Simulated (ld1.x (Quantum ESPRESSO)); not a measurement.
## LDA (PZ) RRKJ dataset for V (Z = 23), non-relativistic all-electron reference.

The input file (ld1.x (Quantum ESPRESSO) 7.5):

```
&input
   title='V', zed=23., rel=0, dft='PZ', iswitch=3,
   config='[Ar] 3d3 4s1 4p1',
   nld=3, rlderiv=2.30, eminld=-5.0, emaxld=5.0, deld=0.02
 /
 &inputp
   pseudotype=2, tm=.false., lloc=2,
   nlcc=.false.,
   file_pseudopw='V.UPF', file_wfcaegen='ae.wfc', file_wfcncgen='nc.wfc', file_beta='beta', file_chi='chi'
 /
3
4S  1  0   1.00   0.00  2.10  2.10  0.0
3P  2  1   6.00   0.00  0.85  0.85  0.0
3D  3  2   3.00   0.00  1.20  1.20  0.0
 &test
   configts(1)='3p6 3d3 4s1 4p1'
 /
```

Command:

```bash
ld1.x < V.in > V.out
```

Resulting log (shortened: banner, matrices, multipoles, cross overlaps and the repeated all-electron block are left out):

```
[... start of the log left out ...]

     Etot =   -1883.089836 Ry,    -941.544918 Ha,  -25620.742436 eV

     Ekin =    1880.516926 Ry,     940.258463 Ha,   25585.736207 eV
     Encl =   -4466.027122 Ry,   -2233.013561 Ha,  -60763.394496 eV
     Eh   =     788.051379 Ry,     394.025689 Ha,   10721.985224 eV
     Exc  =     -85.631019 Ry,     -42.815510 Ha,   -1165.069372 eV

     normalization and overlap integrals

     s(1S/1S) =  1.000000  <r> =   0.0672  <r2> =    0.0061  r(max) =   0.0440
     s(2S/2S) =  1.000000  <r> =   0.3119  <r2> =    0.1149  r(max) =   0.2598
     s(2P/2P) =  1.000000  <r> =   0.2755  <r2> =    0.0935  r(max) =   0.2100
     s(3S/3S) =  1.000000  <r> =   0.9581  <r2> =    1.0603  r(max) =   0.8307
     s(3P/3P) =  1.000000  <r> =   1.0204  <r2> =    1.2289  r(max) =   0.8411
     s(3D/3D) =  1.000000  <r> =   1.4064  <r2> =    2.6468  r(max) =   0.8843
     s(4S/4S) =  1.000000  <r> =   3.2718  <r2> =   12.3581  r(max) =   2.6899
     s(4P/4P) =  1.000000  <r> =   4.4343  <r2> =   23.1069  r(max) =   3.5413

     ------------------------ End of All-electron run ------------------------

     --------------------- Generating NC pseudopotential ---------------------

      Generating local pot.: lloc=2, matching radius rcloc =   1.2000
     Message from routine compute phi:
     negative determinant

      ld=   0.512323 f2ae  0.604655 faenor  0.148162
           0        1182        1181   100.93793107004603

 %%%%%%%%%%%%%%%%%%%%%%%%%%%%%%%%%%%%%%%%%%%%%%%%%%%%%%%%%%%%%%%%%%%%%%%%%%%%%%
     Error in routine compute_chi (1):
     n is too large
 %%%%%%%%%%%%%%%%%%%%%%%%%%%%%%%%%%%%%%%%%%%%%%%%%%%%%%%%%%%%%%%%%%%%%%%%%%%%%%

     stopping ...
```

The run stopped because the Bessel-function wave could not be built (negative determinant in compute_phi), and the routine for χ then failed on it.

The run took about 0.07 s on one core of a shared server CPU.
